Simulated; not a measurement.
Problem. The lawrencium ion Lr+, [Rn] 5f14 7s2. Method: non-relativistic Kohn-Sham, PBE, spin-polarised, spherical densities, point nucleus; computed with a radial shooting solver on a logarithmic mesh with Libxc functionals. Every spin shell is full or empty, so the densities are truly spherical. Functionals are evaluated on that one density, not self-consistently. Rank these exchange functionals by their error against the exact value of the orbitals, and give that value: LDA, B88, PW91, PW86, OPTX, WC, AM05, G96, EV93, APBE, revTPSS, SCAN, r2SCAN, Tao-Mo, MVS.

Solution. Exact: -519.616 hartree. From best to worst, with 100 (|E| - |E exact|)/|E exact| (equal figures are ties): SCAN +0.01, MVS +0.05, PW91 +0.07, B88 +0.08, r2SCAN -0.22, APBE +0.23, PW86 -0.44, G96 +0.51, WC -0.52, EV93 -0.54, Tao-Mo -0.80, revTPSS -0.85, OPTX +2.22, AM05 -3.20, LDA -3.35.

Run time: the calculation behind this took 0.51 s of wall time on one thread (processor not recorded).
